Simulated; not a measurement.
Ionisation ladder of terbium, from Tb I to Tb IV. Each ion is in the ground configuration listed by NIST, and IE = E(next ion) - E(this ion). Calculated with a radial shooting solver on a logarithmic mesh with Libxc functionals: Dirac Kohn-Sham, PBE, spin-unpolarised, spherical densities, point nucleus; open shells fill j = l - 1/2 first.

Tb I: configuration [Xe] 4f9 6s2; E (hartree) -11718.9325; IE, Delta-SCF (eV) 6.163; -e(HOMO) (eV) 2.546; HOMO 4f7/2; <r> HOMO (bohr) 0.925; IE, NIST (eV) 5.864; kind exp.; error (eV) +0.299
Tb II: configuration [Xe] 4f9 6s1; E (hartree) -11718.7060; IE, Delta-SCF (eV) 11.518; -e(HOMO) (eV) 8.733; HOMO 6s1/2; <r> HOMO (bohr) 3.77; IE, NIST (eV) 11.51; kind semi-emp.; error (eV) +0.005
Tb III: configuration [Xe] 4f9; E (hartree) -11718.2828; IE, Delta-SCF (eV) 24.725; -e(HOMO) (eV) 16.323; HOMO 4f7/2; <r> HOMO (bohr) 0.905; IE, NIST (eV) 21.82; kind semi-emp.; error (eV) +2.905
Tb IV: configuration [Xe] 4f8; E (hartree) -11717.3741; IE, Delta-SCF (eV) 43.462; -e(HOMO) (eV) 33.643; HOMO 4f7/2; <r> HOMO (bohr) 0.835; IE, NIST (eV) 39.33; kind semi-emp.; error (eV) +4.132

Reference values: NIST Atomic Spectra Database (exp. = measured, semi-emp. = semi-empirical, theory = theoretical value adopted there). Errors are taken from the NIST values before rounding. The ionisation energy per charge of the ion left behind rises most, in proportion, at Tb III ([Xe] 4f9), from 5.759 to 8.242 eV. Against the entries that are not theoretical the mean signed error is +7.2 % and the largest +13.3 %. Spin polarisation and multiplet splitting are left out, so open shells lie too high by an amount that depends on their filling.

Beside tabulated values, note that spin-unpolarised runs miss the spin-polarisation part of the exchange energy of open shells. No tabulated value is given for the 4+ ions of Nd, Pm and Eu to Yb, where it belongs to another shell than the one emptied here.

Time and hardware: 5 timed runs behind this took 0.17 to 3.8 s of wall time each (median 0.19 s), on one thread (processor not recorded).
